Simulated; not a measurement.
Reactions of `N=C(F)[SiH](F)[SiH3]`.

Calculated with an electronic-structure code (gas phase, PBE0-D4/def2-TZVP geometries, no zero-point term in ΔE). CCSD(T)/CBS adds triple-zeta CCSD(T) − MP2 to the extrapolated MP2 energy (def2 sets, frozen cores). This one scheme is used for every species, atoms too. DFT in def2-TZVPP. No spin–orbit coupling; open shells (•) take unrestricted orbitals. Spin–orbit coupling would lower the free atoms: a little for C, F, Si. One conformer a species, not always the lowest.

```csv
reaction,HF/CBS(def2) (kJ/mol),ωB97X-V (kJ/mol),r2SCAN-D4 (kJ/mol),B2PLYP (kJ/mol),CCSD(T)/CBS(def2) (kJ/mol)
`N=C(F)[SiH](F)[SiH3]` → C• + 2 F• + 5 H• + N• + 2 Si•,2764,3944,3916,3865,3914
`N=C(F)[SiH](F)[SiH3]` + `C=NC[SiH3]` → `F[SiH]([SiH3])C[SiH3]` + `C=NC(=N)F`,-63,-60,-66,-55,-59
`N=C(F)[SiH](F)[SiH3]` + H–F → `F[SiH](F)[SiH3]` + `N=CF`,-179,-149,-149,-155,-145
`N=C(F)[SiH](F)[SiH3]` + `OC=S` → `F[SiH]([SiH3])OC=S` + `N=CF`,-111,-91,-90,-96,-95
`N=C(F)[SiH](F)[SiH3]` + H₂S → `N=C(F)S` + `F[SiH2][SiH3]`,38,38,30,35,41
`N=C(F)[SiH](F)[SiH3]` → `N=C(F)[SiH3]` + `F[SiH]`,186,216,228,197,206
`N=C(F)[SiH](F)[SiH3]` + `C[SiH3]` → `F[SiH]([SiH3])C[SiH3]` + `N=CF`,-9,-10,-10,-7,-13
`N=C(F)[SiH](F)[SiH3]` + `CON` → `CO[SiH](F)[SiH3]` + `N=C(N)F`,-358,-326,-335,-333,-328
`N=C(F)[SiH](F)[SiH3]` + `C=NO` → `O[SiH](F)[SiH3]` + `C=NC(=N)F`,-296,-252,-255,-261,-261
`N=C(F)[SiH](F)[SiH3]` + silanol → `N=C(F)O[SiH3]` + `F[SiH2][SiH3]`,13,26,25,31,37
```

Largest T1 diagnostic: 0.018, for `OC=S`.

Wall-clock times of runs on species here (2 to 14 atoms): PBE0-D4/def2-TZVPP single point (22 runs), 0.15 to 7.5 s each on 2 to 4 threads, plus one NVIDIA H100 GPU for one of the runs; PBE0-D4/def2-TZVP vibrational analysis (21 runs), 1.2 s to 5 min each on 2 to 4 threads. They ran on various AMD EPYC, Arm Neoverse and Intel Xeon processors (where recorded). Some hosts and some GPUs were shared, so the times are rough. The program was a development build.
